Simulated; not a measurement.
Relaxations of different proposals for one formula. H6S2Si2, drawn as [SiH3]S[SiH2]S. Multiplicity 1 throughout.

Atoms are numbered as in this geometry, which each start damages in one way:

```xyz
10

Si     1.6261     0.2491     0.3392
S      0.7115    -1.4929    -0.5257
Si    -1.2888    -0.8212    -0.1079
S     -1.8668     0.7070    -1.5024
H      1.3256     1.4323    -0.4793
H      1.1342     0.4483     1.7108
H      3.0836     0.0593     0.3763
H     -1.3912    -0.3133     1.2687
H     -2.2049    -1.9615    -0.2569
H     -1.1292     1.6928    -0.8227
```
Charge 0, spin multiplicity 1.

Calculation: PBE0/def2-TZVP, restricted.

```tsv
	start	first stationary point	final structure	point group	ΔE (kcal/mol)
A	every atom displaced at random, sigma 0.45 A	minimum	same bonds; against B: another conformation, S–Si–S–Si torsions 91° against 52°	C1	0.9
B	H10 moved onto Si3	minimum	same bonds	C1	0.0
C	bond Si3-H8 stretched by 0.5 A	minimum	same bonds; against B: another conformation, S–Si–S–Si torsions 91° against 52°	C1	0.9
D	every atom displaced at random, sigma 0.30 A	minimum	same bonds; against B: another conformation, S–Si–S–Si torsions 91° against 52°	C1	0.9
E	H9 moved onto Si1	minimum	lost Si–H; formed S–H (bonds: 2 H–S, 4 H–Si, 3 S–Si)	C1	48.7
F	every atom displaced at random, sigma 0.20 A	minimum	same bonds; against B: another conformation, S–Si–S–Si torsions 91° against 52°	C1	0.9
G	every atom displaced at random, sigma 0.10 A	minimum	same bonds; against B: another conformation, S–Si–S–Si torsions 91° against 52°	C1	0.9
```

ΔE is the electronic energy of the final structure above the lowest one found. Bonds are judged by distance (1.2 times the sum of covalent radii, 1.32 for bridging hydrogen, 1.5 where pieces are held stiffly; atoms across a flat four-ring of two O, N, S or halogen bridges, and doubly bridged s-block atoms, are not joined). These are local relaxations, not a global search.
